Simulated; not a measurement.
Program: an electronic-structure code. Geometries: PBE0-D4/def2-TZVP. ΔE: electronic, gas phase. CCSD(T)/CBS is the MP2 limit (def2-TZVPP, def2-QZVPP) plus CCSD(T) − MP2 in def2-TZVPP, frozen cores. This one scheme is used for every species. Scalar relativity is left out up to krypton. Each species was taken in one conformer, which may not be the lowest.

`C[CH](C)[Zn][NH2]` + H₂ → `[NH2][ZnH]` + `CCC`  (hydrogenolysis of a Zn–C bond)

```csv
species,CCSD(T)/CBS(def2) energy (Eh)
`C[CH](C)[Zn][NH2]`,-1952.66435
H₂,-1.17544
`[NH2][ZnH]`,-1834.88092
`CCC`,-118.98051
```

**Question.** Work out ΔE.

**Answer.** ΔE = (-1834.88092) + (-118.98051) − (-1952.66435) − (-1.17544) = -0.02164 Eh = -56.8 kJ/mol.

Largest T1 diagnostic among the species: 0.016.

In def2-TZVPP, CCSD(T) changes the Hartree–Fock value by +40.5 kJ/mol (the triples alone add +7.4 kJ/mol) and MP2 by +50.4 kJ/mol. The D4 term adds +9.3 kJ/mol with B3LYP and +5.2 kJ/mol with PBE0; it sums over pairs of atoms, weighted by their polarisabilities, and B3LYP, whose exchange is more repulsive, gets the larger term.

B3LYP here is the variant with VWN-RPA as its local correlation; programs differ in this.

Wall times of runs on species here (2 to 14 atoms): CCSD(T)/def2-QZVPP single point, 0.15 s on 2 threads; PBE0-D4/def2-TZVP vibrational analysis (4 runs), 0.15 s to 5.1 min each on 2 to 4 threads. The processor was Arm Neoverse V1 (where recorded). Some hosts were shared, and the program was a development build.
